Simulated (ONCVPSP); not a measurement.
# How hard is this francium ONCV potential?

francium (Fr), optimised norm-conserving Vanderbilt (ONCV), made with ONCVPSP 4.0.1 (LDA (Perdew-Wang 92), scalar-relativistic). Core [Xe] 4f14 5d10, reference 6s2 6p6 7s0.5 7p0.5. Waves: 6s+7s: rc 2.45 bohr, ncon 4, nbas 7, qcut 4.3 1/bohr, 2 projectors; 6p+7p: rc 3.20 bohr, ncon 4, nbas 8, qcut 4.9 1/bohr, 2 projectors; d scattering state at 0.09 Ha: rc 2.60 bohr, ncon 4, nbas 9, qcut 4.2 1/bohr, 2 projectors, debl 2.6 Ha. Local part: polynomial inside 1.55 bohr (lpopt 5, dvloc0 0 Ha). Core correction: polynomial model core, fcfact 0.35.

For each optimised wave give the share of its norm inside rc, the residual kinetic energy above qcut (Ha) and the cutoffs (Ha) for errors of 10, 1, 0.1 and 0.01 mHa per electron.

| wave | norm inside rc | residual KE | 10 mHa | 1 mHa | 0.1 mHa | 0.01 mHa |
| --- | --- | --- | --- | --- | --- | --- |
| 6s | 0.883 | 7.2e-05 | 5.6 | 7.5 | 9.4 | 19.6 |
| 7s | 0.041 | 2.8e-05 | 3.7 | 6.5 | 8.4 | 12.6 |
| 6p | 0.883 | 1.1e-08 | 2.3 | 4.8 | 7.3 | 8.8 |
| 7p | 0.024 | 1.2e-08 | 1.2 | 2.3 | 5.2 | 7.8 |
| d projector 1 | 0.314 | 1.7e-06 | 2.0 | 2.9 | 4.9 | 7.5 |
| d projector 2 | 0.183 | 4.2e-04 | 6.3 | 8.6 | 24.7 | 57.2 |

The occupied waves need 7.5 Ha and 9.4 Ha for 1 and 0.1 mHa. Note: ghosts flagged at negative energy: s at -40.1 eV; GHOST(+) flagged for p at 37.1 eV, d at 112.1 eV. A true bound ghost makes a file unfit for plane-wave use.

The ONCVPSP run behind this took 5.2 s of wall time on one thread (processor not recorded).
